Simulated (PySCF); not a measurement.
CH$_{3}$BO, charge +1, doublet, at a GFN2-xTB geometry (a state made from the parent by changing its charge; the spin is typed, not shown lowest). Base run: PBE0/3-21G (PySCF).

Here is a job for PySCF.
```python
from pyscf import gto, scf, dft

mol = gto.Mole()
mol.atom = '''
    B    -1.219616   -0.116777   -0.411831
    H    -1.804596   -0.746424    0.417949
    H    -1.501985    0.912460   -0.948607
    H    -1.633522   -0.783471   -1.312797
    O     1.233239    0.143631    0.447445
    C     0.195379    0.008712    0.053841
'''
mol.basis = '3-21g'
mol.charge = 1
mol.spin = 1
mol.verbose = 4
mol.build()

mf = dft.UKS(mol)
mf.xc = 'pbe0'
mf.kernel()
```

Variants of this job, named by their change:

| change | basis functions | E (Eh) | HOMO (eV) |
|---|---|---|---|
| base | 33 | -138.60246 | -17.03 |
| basis = ANO-RCC-VDZP; relativity = spin-free X2C; nucleus = Gaussian (with mol.nucmod = 'G') | 57 | -139.50940 | -17.03 |
| basis = ANO-RCC-VDZP; relativity = none | 57 | -139.42703 | -17.04 |
| basis = cc-pVTZ-DK; relativity = spin-free X2C | 132 | -139.51141 | -17.00 |
| basis = x2c-TZVPall; relativity = spin-free X2C; nucleus = Gaussian (with mol.nucmod = 'G') | 111 | -139.51635 | -17.00 |
| basis = x2c-TZVPall; relativity = none | 111 | -139.43802 | -17.00 |
| basis = cc-pVTZ-DK; relativity = spin-free X2C; nucleus = Gaussian (with mol.nucmod = 'G') | 132 | -139.51139 | -17.00 |
| basis = ANO-RCC-VDZP; relativity = spin-free X2C | 57 | -139.50942 | -17.03 |
| basis = x2c-TZVPall; relativity = spin-free X2C | 111 | -139.51636 | -17.00 |
| basis = cc-pVTZ-DK; relativity = none | 132 | -139.43272 | -17.00 |

Total energies compare only within one method and basis.

Open shells are given as the SCF converged; they aren't shown to be the lowest states, and a large step between rows can be another state.

Basis sets contracted for a relativistic Hamiltonian are a mismatch without it, so the rows without relativity aren't non-relativistic limits. No row has spin-orbit coupling; sets with core potentials leave out the core electrons.
